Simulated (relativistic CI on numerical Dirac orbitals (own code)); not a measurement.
**Db4+ (6d) in a crystal field**

Calculated by Dirac-Coulomb-Breit CI, separate exchange-only KLI orbitals for each configuration, model QED (radiative potential, 1s self-energy scaled to tabulated hydrogen-like ionisation energies), one configuration in a parametric crystal field, unscaled Slater integrals (own radial code).

Field parameters in Wybourne normalisation: D3d B²₀ = −7Dσ, B⁴₀ = −14Dq − 21Dτ, B⁴₃ = −14√(10/7) Dq; Oh B⁴₀ = 21Dq, B⁴₄ = √(5/14) B⁴₀. The field is a parameter set, without covalency.

S and J are read from ⟨S²⟩ = S(S + 1) and ⟨J²⟩ = J(J + 1) of each level; they are not fictitious spins.

Oh, 10Dq = 28900 cm⁻¹, the lowest 3 levels:

| E (cm⁻¹) | Degeneracy | Irrep | S | J |
| --- | --- | --- | --- | --- |
| 0.0 | 4 | Γ8 | 0.50 | 1.79 |
| 7487 | 2 | Γ7 | 0.50 | 2.50 |
| 32901 | 4 | Γ8 | 0.50 | 2.29 |

D3d, 10Dq = 30050, Dσ = 1140, Dτ = 380 cm⁻¹, the lowest 5 levels:

| E (cm⁻¹) | Degeneracy | Irrep | S | J |
| --- | --- | --- | --- | --- |
| 0.0 | 2 | Γ4 | 0.50 | 1.85 |
| 4823 | 2 | Γ5+Γ6 | 0.50 | 1.80 |
| 10860 | 2 | Γ4 | 0.50 | 2.45 |
| 38097 | 2 | Γ5+Γ6 | 0.50 | 2.28 |
| 38281 | 2 | Γ4 | 0.50 | 2.28 |

Principal g values of the ground doublet: 0.29, 0.29, 1.49.

The free-ion ground term has S = 1/2. Every field shown keeps that spin.

Levels of this model without a field, named by their leading LS term: ²D3/2 0, ²D5/2 10973 cm⁻¹.
